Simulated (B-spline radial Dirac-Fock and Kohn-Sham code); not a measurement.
# Elastic scattering of 972 eV electrons by neutral uranium

The computed values come from a radial B-spline solver: relativistic (Dirac) partial waves in the static field of the Dirac-Fock atom with Furness-McCarthy exchange, without polarisation or absorption potentials.

```tsv
θ (°)	dσ/dΩ (a₀²/sr)	Sherman function
0	425	0.000
10	25.0	0.000
20	3.31	-0.014
30	1.08	0.009
40	0.636	0.069
50	0.360	0.050
60	0.113	-0.174
70	0.119	-0.157
80	0.256	0.059
90	0.217	0.169
100	0.0414	0.469
110	0.0404	-0.494
120	0.261	-0.171
130	0.371	-0.105
140	0.184	-0.101
150	0.0141	-0.375
160	0.275	-0.015
170	0.853	-0.005
180	1.16	0.000
```

Task: What integrated cross sections go with this distribution?

Result: The total elastic cross section is 15.8 a₀², the first transport cross section 2.84 a₀² and the second, weighted with (3/2) sin²θ, 3.04 a₀². The mean deflection is ⟨1 − cos θ⟩ = 0.180, and 7.4 % of the collisions scatter beyond 90°.

On this grid of angles the cross section has minima near 60°, 110°, 150°, from interference among the few low partial waves with large phase shifts.
